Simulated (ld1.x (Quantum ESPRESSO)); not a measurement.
# Scattering properties, PAW potential for Ra

ld1.x (Quantum ESPRESSO) 7.5 input, shortened:

```
&input
   title='Ra', zed=88., rel=1, dft='PBESOL', iswitch=3,
   config='[Rn] 5f-2 6d0 7s2 7p0'
 /
 &inputp
   pseudotype=3, lpaw=.true., tm=.true., lloc=-1, rcloc=1.88,
   nlcc=.true., new_core_ps=.true.,
   which_augfun='BESSEL', rmatch_augfun=1.80
 /
8
6S  1  0   2.00   0.00  2.04  2.14  0.0
7S  2  0   2.00   0.00  2.04  2.14  0.0
6P  2  1   6.00   0.00  3.00  3.14  0.0
7P  3  1   0.00   0.00  3.00  3.14  0.0
6D  3  2   0.00   0.00  3.20  4.30  0.0
6D  3  2   0.00   5.30  3.20  4.30  0.0
5F  4  3  -2.00   0.10  2.42  3.34  0.0
5F  4  3  -2.00   1.45  2.42  3.34  0.0
 &test
   configts(1)='6s2 6p6 6d0 7s2 7p0'
 /
```

The phase is arctan(r·u′/u) with u = r·R(r), unwrapped; energies in Ry, scanned from -5 to 5 Ry. A pole is an energy at which the radial function vanishes at the test radius. The pseudo phase is shifted by a multiple of π to meet the all-electron one at the reference energy, and phase errors are pseudo minus all-electron; the curves can meet again beyond the range given. Levels narrower than the energy grid can be missing from the lists of poles.

| channel | radius (bohr) | reference energy (Ry) | poles, all-electron | poles, pseudo | unbroken range about the reference energy with phases within 0.05 rad | phase error 1 Ry above the reference energy (rad) |
| --- | --- | --- | --- | --- | --- | --- |
| s | 4.67 | -0.24 | 0.36, 3.27 | 0.37, 3.31 | below 1.5 | +0.002 |
| p | 4.67 | -0.07 | -1.20, 1.08, 4.26 | -1.20, 0.99, 2.67 | below 1.3 | -0.020 |
| d | 4.67 | -0.10 | 0.18, 2.34 | -2.75, 0.34 | -0.2 to 0.1 | +0.565 |
| f | 4.67 | 0.10 | 0.34, 1.75, 4.36 | 0.34, 1.75, 4.18 | below 2.6 | -0.001 |

Note: ghost state, extra bound levels that the all-electron valence spectrum of the same l lacks: d at -38.5 eV (p not tested). A true bound ghost makes a file unfit for plane-wave use. Its overlap operator is not positive definite in a basis up to 400 Ry (lowest eigenvalue p -0.11), so the file is unfit for use: the generalised eigenproblem breaks down once the basis is large enough, and its test numbers describe a broken file.

Phases in the s channel:

```json
{"E (Ry)": "-5.00", "all-electron": "1.471", "pseudo": "1.471"}
{"E (Ry)": "-4.48", "all-electron": "1.464", "pseudo": "1.464"}
{"E (Ry)": "-3.96", "all-electron": "1.457", "pseudo": "1.457"}
{"E (Ry)": "-3.44", "all-electron": "1.447", "pseudo": "1.447"}
{"E (Ry)": "-2.92", "all-electron": "1.434", "pseudo": "1.434"}
{"E (Ry)": "-2.40", "all-electron": "1.421", "pseudo": "1.421"}
{"E (Ry)": "-1.88", "all-electron": "1.393", "pseudo": "1.393"}
{"E (Ry)": "-1.36", "all-electron": "1.347", "pseudo": "1.347"}
{"E (Ry)": "-0.84", "all-electron": "1.230", "pseudo": "1.230"}
{"E (Ry)": "-0.32", "all-electron": "0.081", "pseudo": "0.081"}
{"E (Ry)": "0.20", "all-electron": "-1.499", "pseudo": "-1.494"}
{"E (Ry)": "0.72", "all-electron": "-1.679", "pseudo": "-1.677"}
{"E (Ry)": "1.24", "all-electron": "-1.906", "pseudo": "-1.897"}
{"E (Ry)": "1.76", "all-electron": "-3.868", "pseudo": "-3.797"}
{"E (Ry)": "2.28", "all-electron": "-4.546", "pseudo": "-4.538"}
{"E (Ry)": "2.80", "all-electron": "-4.660", "pseudo": "-4.655"}
{"E (Ry)": "3.32", "all-electron": "-4.718", "pseudo": "-4.714"}
{"E (Ry)": "3.84", "all-electron": "-4.767", "pseudo": "-4.762"}
{"E (Ry)": "4.36", "all-electron": "-4.836", "pseudo": "-4.825"}
{"E (Ry)": "4.88", "all-electron": "-5.042", "pseudo": "-4.989"}
```

Run time: the run behind this took 1.5 s on one thread (processor not recorded).
